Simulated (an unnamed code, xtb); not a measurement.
## C4H5ClSi: which of two isomers lies lower

We compare X, `ClC1=C[SiH2]C=C1`, a singlet, with Y, `ClC1=CC=C[SiH2]1`, a singlet. Both are isolated molecules in the gas phase, relaxed with B3LYP-D3(BJ)/def2-SVP.

Runs give these differences E(Y) − E(X): GFN2-xTB +1.7 kcal/mol; HF/STO-3G +1.3 kcal/mol (at GFN2-xTB geometries); r2SCAN-D4/def2-SVP +2.7 kcal/mol (at GFN2-xTB geometries).

Problem. Estimate E(Y) − E(X) at the level CCSD(T)/def2-SVP + ΔMP2/def2-TZVPP.

Solution. Calculated at CCSD(T)/def2-SVP + ΔMP2/def2-TZVPP: E(Y) − E(X) = +2.9 kcal/mol, so structure X lies lower.

Level by level:

```tsv
level	geometry	E(Y) − E(X) (kcal/mol)	departure from the last row (kcal/mol)	job, with rough time for the two
GFN2-xTB	GFN2-xTB	+1.7	−1.2	optimisation
HF/STO-3G	GFN2-xTB	+1.3	−1.6	single point, 3.5 s
r2SCAN-D4/def2-SVP	GFN2-xTB	+2.7	−0.1	single point, 12 s
B3LYP-D3(BJ)/def2-SVP	B3LYP-D3(BJ)/def2-SVP	+2.2	−0.7	optimisation, 2.4 min
HF/def2-SVP	B3LYP-D3(BJ)/def2-SVP	+2.3	−0.6	part of the CCSD(T) run
MP2/def2-SVP	B3LYP-D3(BJ)/def2-SVP	+2.9	0.0	part of the CCSD(T) run
CCSD(T)/def2-SVP	B3LYP-D3(BJ)/def2-SVP	+2.4	−0.4	single point
CCSD(T)/def2-SVP + ΔMP2/def2-TZVPP	B3LYP-D3(BJ)/def2-SVP	+2.9		single point, 2.2 min
```

As drawn, both hold the same kinds of bond in the same numbers.

None of the levels shown reverses the order. The largest departure from CCSD(T)/def2-SVP + ΔMP2/def2-TZVPP is that of HF/STO-3G, 1.6 kcal/mol. The last row adds to CCSD(T) the change of the MP2 difference between the two basis sets, here +0.4 kcal/mol.

With thermal terms from frequencies at re-optimised GFN2-xTB minima (ideal gas, soft modes damped towards free rotors, one conformer each, 298.15 K, 1 atm): on the last row, ΔE + ΔZPE = +2.9, ΔH = +3.0, ΔG = +2.9 kcal/mol.

The correlated steps freeze 14 core orbitals. Run with the unnamed code, xtb 6.7.1; the last row on 2 threads of Intel(R) Xeon(R) Processor @ 2.50GHz (Skylake/Cascade Lake) on a shared host.
